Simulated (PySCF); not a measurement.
A GIAO shielding run with PySCF (density fitting, non-relativistic, gas phase) on SMILES C=CCCC#C[SiH2][SiH2]C#N, C₇H₁₁NSi₂:

```
$ OMP_NUM_THREADS=1 python probes_run.py task.json out

{"job": {"kind": "nmr", "xc": "PBE0", "basis": "pcSseg-1"}, "charge": 0, "multiplicity": 1}
C     -1.054182    -0.345814    -1.826627
C     -1.533189    -1.301727    -1.053840
C     -0.699426    -2.374156    -0.427372
C     -0.670717    -2.219505     1.104886
C     -0.082213    -0.946711     1.461502
C      0.412642     0.125653     1.705382
Si     1.136569     1.802798     1.930486
Si     0.952353     2.898905    -0.103305
C      1.869030     1.910745    -1.394279
N      2.437227     1.273173    -2.159383
H     -0.007168    -0.285693    -2.074396
H     -1.687502     0.414808    -2.251125
H     -2.589146    -1.335140    -0.813711
H      0.319746    -2.322478    -0.814277
H     -1.117422    -3.355060    -0.670406
H     -0.086033    -3.029782     1.550171
H     -1.688369    -2.269467     1.504390
H      2.525010     1.654486     2.389102
H      0.375434     2.495067     2.982184
H      1.579740     4.225245    -0.183291
H     -0.401305     3.001594    -0.659632
```

Hardware: 1 thread of an Arm Neoverse V1, shared host. The job also computes population analyses, field gradients.

(1) How large is the calculation?

(2) How long does it take, and how much memory does it need?

Answers

(1) 88 electrons, 239 basis functions and 1277 auxiliary functions.

(2) 64 s of wall time, with 15 SCF cycles and 5 response iterations; peak memory 1.1 GiB. Times on a shared host scatter by some tens of per cent.
